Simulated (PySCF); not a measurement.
Isomers of C4H11ClSi2.

All values: wB97X-D/def2-SVPD (PySCF) at PBE0-D3(BJ)/def2-SVP geometries, gas phase, one conformer each. Core orbitals are frozen in the response; Δα² is half the sum of the squared differences of the principal polarisabilities.

Question: Rank by vertical ionisation energy (ΔSCF), highest first.
A. `[Cl:1][CH2:2][Si@@H:3]1[CH2:4][CH2:5][CH2:6][SiH2:7]1` with Cl1–C2–Si3–C4 56°, C2–Si3–C4–C5 -136°, Si3–C4–C5–C6 49°, C4–C5–C6–Si7 -55°, C5–C6–Si7–Si3 32°
B. `[CH2:1]=[C:2]([CH3:3])[Si@H:4]([Cl:5])[CH2:6][SiH3:7]` with C1–C2–Si4–Cl5 127°, C2–Si4–C6–Si7 74°
C. `[CH3:1][Si@H:2]1[CH2:3][Si@@H:4]([CH2:5][Cl:6])[CH2:7]1` with C3–Si4–C5–Cl6 -65°, C1–Si2–C3–Si4 102°, Si2–C3–Si4–C5 -100°, C3–Si4–C7–Si2 -13°, C1–Si2–C7–Si4 -103°

Answer: B (9.77 eV), C (9.45 eV), A (9.26 eV).

Question: Rank by mean static polarisability, lowest first.
A. `[CH3:1][Si@H:2]1[CH2:3][Si@@H:4]([CH2:5][Cl:6])[CH2:7]1` with C3–Si4–C5–Cl6 -65°, C1–Si2–C3–Si4 102°, Si2–C3–Si4–C5 -100°, C3–Si4–C7–Si2 -13°, C1–Si2–C7–Si4 -103°
B. `[CH2:1]=[C:2]([CH3:3])[Si@H:4]([Cl:5])[CH2:6][SiH3:7]` with C1–C2–Si4–Cl5 127°, C2–Si4–C6–Si7 74°
C. `[CH2:1]=[CH:2][CH2:3][SiH2:4][SiH2:5][CH2:6][Cl:7]` with C1–C2–C3–Si4 114°, C2–C3–Si4–Si5 -55°, C3–Si4–Si5–C6 58°, Si4–Si5–C6–Cl7 48°

Answer: A (16.43 Å³), B (16.87 Å³), C (17.54 Å³).

Question: Rank by HOMO–LUMO gap, lowest first.
A. `[CH2:1]=[C:2]([CH3:3])[Si@H:4]([Cl:5])[CH2:6][SiH3:7]` with C1–C2–Si4–Cl5 127°, C2–Si4–C6–Si7 74°
B. `[CH2:1]=[CH:2][CH2:3][SiH2:4][SiH2:5][CH2:6][Cl:7]` with C1–C2–C3–Si4 114°, C2–C3–Si4–Si5 -55°, C3–Si4–Si5–C6 58°, Si4–Si5–C6–Cl7 48°
C. `[CH3:1][Si@H:2]1[CH2:3][Si@H:4]([CH2:5][Cl:6])[CH2:7]1` with C3–Si4–C5–Cl6 -51°

Answer: B (10.64 eV), A (10.77 eV), C (11.02 eV).

All values together:

```tsv
SMILES	μ (D)	HOMO (eV)	LUMO (eV)	α (Å³)	Δα (Å³)	ΔSCF removal energy (eV)
C[Si@H]1C[Si@H](CCl)C1	1.82	-9.28	1.74	16.32	3.91	9.32
C=CC[SiH2][SiH2]CCl	1.64	-9.12	1.53	17.54	1.84	9.23
C=C(C)[Si@H](Cl)C[SiH3]	2.17	-9.67	1.10	16.87	3.71	9.77
ClC[Si@@H]1CCC[SiH2]1	1.40	-9.19	1.50	16.81	1.51	9.26
C[Si@H]1C[Si@@H](CCl)C1	2.08	-9.38	1.67	16.43	4.15	9.45
```

Conformers: `[CH3:1][Si@H:2]1[CH2:3][Si@H:4]([CH2:5][Cl:6])[CH2:7]1` with C3–Si4–C5–Cl6 -51°; `[CH2:1]=[CH:2][CH2:3][SiH2:4][SiH2:5][CH2:6][Cl:7]` with C1–C2–C3–Si4 114°, C2–C3–Si4–Si5 -55°, C3–Si4–Si5–C6 58°, Si4–Si5–C6–Cl7 48°; `[CH2:1]=[C:2]([CH3:3])[Si@H:4]([Cl:5])[CH2:6][SiH3:7]` with C1–C2–Si4–Cl5 127°, C2–Si4–C6–Si7 74°; `[Cl:1][CH2:2][Si@@H:3]1[CH2:4][CH2:5][CH2:6][SiH2:7]1` with Cl1–C2–Si3–C4 56°, C2–Si3–C4–C5 -136°, Si3–C4–C5–C6 49°, C4–C5–C6–Si7 -55°, C5–C6–Si7–Si3 32°; `[CH3:1][Si@H:2]1[CH2:3][Si@@H:4]([CH2:5][Cl:6])[CH2:7]1` with C3–Si4–C5–Cl6 -65°, C1–Si2–C3–Si4 102°, Si2–C3–Si4–C5 -100°, C3–Si4–C7–Si2 -13°, C1–Si2–C7–Si4 -103°.

By how much does the ΔSCF value exceed −ε(HOMO) over the species that have both?

By 0.04 to 0.11 eV, 0.08 eV on average, over 5 species.

Timing: 5 timed runs behind this (TDDFT wB97X-D/def2-SVPD; inputs of 18 atoms) took 3.8 to 5.9 min of wall time each (median 5.3 min), on one thread of Arm Neoverse V1 or Arm Neoverse V2. The hosts were shared with other jobs.
